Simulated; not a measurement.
Reactions of C$_{2}$H$_{6}$FNS, SMILES `CSC(N)F`.

Computed with an electronic-structure code on PBE0-D4/def2-TZVP structures; ΔE is electronic, products minus reactants. CBS: MP2 limit from def2 TZ/QZ plus the TZ coupled-cluster correction, frozen cores. This one scheme is used for every species. For Ge outer-core shells are correlated without core-valence functions, which leaves a few kJ/mol of doubt a bond. Scalar relativity is left out up to krypton. One conformer a species, not always the lowest.

**Question.** Order these by ΔE at CCSD(T)/CBS, lowest first. (Estimate.)
A. `CSC(N)F` + SiH₄ → `NC(F)[SiH3]` + CH₃SH
B. `CSC(N)F` + `[CH3][Ge]([NH2])([OH])[Cl]` → `C[O][Ge]([CH3])([NH2])[Cl]` + `NC(F)S`
C. `CSC(N)F` + SiH₄ → `CSC(F)[SiH3]` + NH₃
D. `CSC(N)F` + `CO[Si](N)(F)F` → `CN[Si](F)(F)OC` + `NC(F)S`

**Answer.** C (-17.5 kJ/mol), A (-6.5 kJ/mol), D (+51.8 kJ/mol), B (+67.5 kJ/mol).

Largest T1 diagnostic: 0.012, for `CSC(F)[SiH3]`.

Wall times of runs on species here: PBE0-D4/def2-TZVP vibrational analysis (6 runs), 7.5 s to 2.9 min each. They ran on 2 to 4 threads of various AMD EPYC, Arm Neoverse and Intel Xeon processors (where recorded). Some shared hosts; development build.
